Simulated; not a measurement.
The numbers below are computed, except where a source is named.
Question: The mean radii <r> (bohr) of the occupied orbitals of an atom or ion are listed with their occupations. Code: a radial shooting solver on a logarithmic mesh with Libxc functionals. Model: scalar-relativistic Kohn-Sham, PBE, spin-polarised, spherical densities, finite nucleus; Fermi nuclear charge, rms radius of each element as measured or else 0.836 A^(1/3) + 0.57 fm.

orbital  occ.      <r>
1s down     1  0.01200
1s up       1  0.01200
2s up       1  0.05032
2s down     1  0.05032
2p up       3  0.04811
2p down     3  0.04811
3s up       1   0.1301
3s down     1   0.1301
3p up       3   0.1364
3p down     3   0.1364
3d up       5   0.1247
3d down     5   0.1246
4s up       1   0.2793
4s down     1   0.2793
4p up       3   0.3046
4p down     3   0.3046
4d up       5   0.3147
4d down     5   0.3146
4f up       7   0.3042
4f down     7   0.3041
5s up       1   0.5646
5s down     1   0.5634
5p up       3   0.6371
5p down     3   0.6358
5d up       5   0.7238
5d down     5   0.7230
6s up       1    1.136
6s down     1    1.144
5f up       5   0.8969
6p up       3    1.325
6p down     3    1.337

Name the element and its charge. Open shells, if any, are filled with parallel spins first.

Answer: Z = 100, fermium, charge +9: Fm9+ in [Rn] 5f5. The 1s radius gives Z: for a bare nucleus <r> = (2 gamma + 1)/(2Z) with gamma = sqrt(1 - (Z/c)^2), 0.01184 bohr for Z = 100, and screening makes it slightly larger (0.01200 here). The occupations add up to 91, and the charge is Z minus that.

The run behind this took 0.33 s of wall time on one thread (processor not recorded).
